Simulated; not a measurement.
A nudged elastic band was laid between two geometries of ClF3HOTa + H2 (9 atoms, charge 0, multiplicity 1).

The calculation used an electronic-structure code, RKS PBE-D4/def2-SVP.

```yaml
movable_images: 9
climbing_image: yes
spring: 5.0 eV/Å²
optimiser: quadratic models (default)
start_path: through a guess of the saddle point
force_threshold: 0.05 eV/Å
iteration_limit: 60
end_points: relaxed
```

First end point:

```xyz
9
Properties=species:S:1:pos:R:3
Ta -0.086 -0.387 -0.087
O 1.780 -0.616 -0.220
H 2.497 -0.404 0.405
F 0.082 0.143 1.739
Cl -0.469 -0.978 -2.326
F -0.840 1.311 -0.393
F -1.057 -1.881 0.507
H 1.433 2.675 -0.712
H 2.141 2.385 -0.790
```

Last end point:

```xyz
9
Properties=species:S:1:pos:R:3
Ta -0.215 0.312 -0.226
O 2.067 -0.011 -0.256
H 2.373 -0.743 0.318
F 0.109 1.113 1.469
Cl -0.347 -0.248 -2.492
F -2.025 0.782 -0.122
F 0.199 -1.449 0.398
H 0.660 1.738 -0.829
H 2.659 0.755 -0.136
```

Task: What changes between the two ends?

Result: Bonds broken: H8–H9. Bonds formed: Ta1–H8, O2–H9. ClF3HOTa + H2 becomes ClF3H3OTa.

Task: Give the energies along the band, and the barrier.

Result: The run converged. The highest image is number 7 of 0 to 10, 1.15 eV above the first end and 0.62 eV above the last; the last end lies 0.53 eV above the first. A vibrational analysis at the climbing image gives one clearly imaginary mode, 1021i cm⁻¹: a first-order saddle point. The orbitals stay closed-shell, which can raise the energy where a bond breaks towards radicals; this wasn't checked here.

```json
{"image": "0", "path coordinate (Å)": "0.00", "energy (eV)": "0.00", "H8–H9 (Å)": "0.77", "Ta1–H8 (Å)": "3.47", "O2–H9 (Å)": "3.08"}
{"image": "1", "path coordinate (Å)": "0.44", "energy (eV)": "0.01", "H8–H9 (Å)": "0.77", "Ta1–H8 (Å)": "3.27", "O2–H9 (Å)": "2.83"}
{"image": "2", "path coordinate (Å)": "0.89", "energy (eV)": "0.04", "H8–H9 (Å)": "0.77", "Ta1–H8 (Å)": "3.01", "O2–H9 (Å)": "2.73"}
{"image": "3", "path coordinate (Å)": "1.33", "energy (eV)": "0.06", "H8–H9 (Å)": "0.77", "Ta1–H8 (Å)": "2.78", "O2–H9 (Å)": "2.64"}
{"image": "4", "path coordinate (Å)": "1.78", "energy (eV)": "0.08", "H8–H9 (Å)": "0.77", "Ta1–H8 (Å)": "2.58", "O2–H9 (Å)": "2.44"}
{"image": "5", "path coordinate (Å)": "2.22", "energy (eV)": "0.19", "H8–H9 (Å)": "0.78", "Ta1–H8 (Å)": "2.40", "O2–H9 (Å)": "2.10"}
{"image": "6", "path coordinate (Å)": "2.66", "energy (eV)": "0.59", "H8–H9 (Å)": "0.82", "Ta1–H8 (Å)": "2.16", "O2–H9 (Å)": "1.70"}
{"image": "7", "path coordinate (Å)": "3.11", "energy (eV)": "1.15", "H8–H9 (Å)": "1.05", "Ta1–H8 (Å)": "1.97", "O2–H9 (Å)": "1.25"}
{"image": "8", "path coordinate (Å)": "3.68", "energy (eV)": "0.73", "H8–H9 (Å)": "1.58", "Ta1–H8 (Å)": "1.83", "O2–H9 (Å)": "1.00"}
{"image": "9", "path coordinate (Å)": "4.25", "energy (eV)": "0.58", "H8–H9 (Å)": "2.01", "Ta1–H8 (Å)": "1.79", "O2–H9 (Å)": "0.98"}
{"image": "10", "path coordinate (Å)": "4.82", "energy (eV)": "0.53", "H8–H9 (Å)": "2.33", "Ta1–H8 (Å)": "1.78", "O2–H9 (Å)": "0.98"}
```

Task: What is the geometry of the highest image?

Result: 
```xyz
9
Properties=species:S:1:pos:R:3:forces:R:3
Ta -0.057 0.151 -0.193 0.00 0.00 0.00
O 2.023 -0.292 -0.306 0.00 -0.01 0.00
H 2.500 -0.362 0.546 0.00 0.00 0.00
F 0.396 0.724 1.564 0.00 0.00 0.00
Cl -0.180 -0.097 -2.502 0.00 0.00 0.00
F -1.640 1.154 -0.083 0.00 0.00 0.00
F -0.458 -1.620 0.304 0.00 0.00 0.00
H 1.091 1.677 -0.669 0.00 0.00 0.00
H 1.806 0.915 -0.536 0.00 0.00 0.00
```

Task: What are the harmonic wavenumbers there?

Result: 1021i, 63, 116, 140, 175, 183, 192, 255, 377, 440, 555, 609, 645, 675, 683, 709, 1113, 1349, 1701, 1809, 3689 cm⁻¹.

The band took 15 iterations and roughly 15 core-minutes.

The run took 4 min on 4 threads of Arm Neoverse V1 (shared host), peak memory 0.18 GiB.
